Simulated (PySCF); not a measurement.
Species: PdCp(SMe)(PH3), C6H11PPdS (singlet state).
Geometry (PBE0-D3(BJ)/def2-SVP, Å), atoms numbered from 1 in this order:
```xyz
20
C6H11PPdS angstrom
Pd    -0.1930   -0.4061   -0.0594
C      1.1794   -0.3432    1.7434
C      0.4043   -1.5348    1.9291
C     -0.9381   -1.1368    2.0307
C     -0.9864    0.3127    2.0157
C      0.3268    0.7983    1.9048
H      2.2600   -0.3121    1.6060
H      0.7835   -2.5548    1.9173
H     -1.7981   -1.7940    2.1557
H     -1.8893    0.9121    2.1285
H      0.6367    1.8414    1.8797
S      1.3078   -0.4175   -1.8306
C      1.5784    1.3539   -2.1147
H      0.6476    1.8768   -2.3859
H      2.2832    1.4485   -2.9557
H      2.0162    1.8459   -1.2343
P     -1.6151   -0.4604   -1.7591
H     -3.0240   -0.4281   -1.5296
H     -1.5730   -1.5745   -2.6310
H     -1.5445    0.5868   -2.7113
```

The closed-shell ground state was solved at several levels (PySCF, density fitting, gas phase). Atoms past krypton carry effective core potentials; spin–orbit coupling is left out.

| level | basis functions | total energy (Eh) | HOMO (eV) | LUMO (eV) | gap (eV) | dipole (D) |
| --- | --- | --- | --- | --- | --- | --- |
| PBE0/pcSseg-1 (def2-TZVP on Pd) | 245 | -1102.1027 | -5.64 | -1.87 | 3.77 | 3.08 |
| CAM-B3LYP/def2-SVPD | 293 | -1102.1317 | -6.88 | -0.91 | 5.97 | 3.08 |

Q: What might KT2/pcSseg-1 (def2-TZVP on Pd) (245 basis functions) give for the same quantities?

A: Total energy -1113.6317 Eh, HOMO -4.63 eV, LUMO -2.74 eV, gap 1.89 eV, dipole 2.76 D.

Q: Over all these levels, which gives the widest orbital gap and which the narrowest?

A: CAM-B3LYP/def2-SVPD (range-separated hybrid) has the widest, 5.97 eV, and KT2/pcSseg-1 (def2-TZVP on Pd) (GGA) the narrowest, 1.89 eV. Functional and basis both differ between the two, so the spread mixes both effects.

Q: How far do the dipole and the HOMO energy spread over the levels?

A: The dipole runs from 2.76 to 3.08 D (mean 2.97 D) and the HOMO from -6.88 to -4.63 eV.

Wall time of the runs with 20 atoms in the input: PBE0/pcSseg-1 Pd:def2-TZVP NMR shielding, 3.4 min; KT2/pcSseg-1 Pd:def2-TZVP NMR shielding, 3.8 min; TDDFT CAM-B3LYP/def2-SVPD, 5.6 min. They ran on one thread of Intel Xeon at 2.5 GHz. The times give a sense of scale, and aren't a controlled comparison. The hosts were shared, so the times are rough.
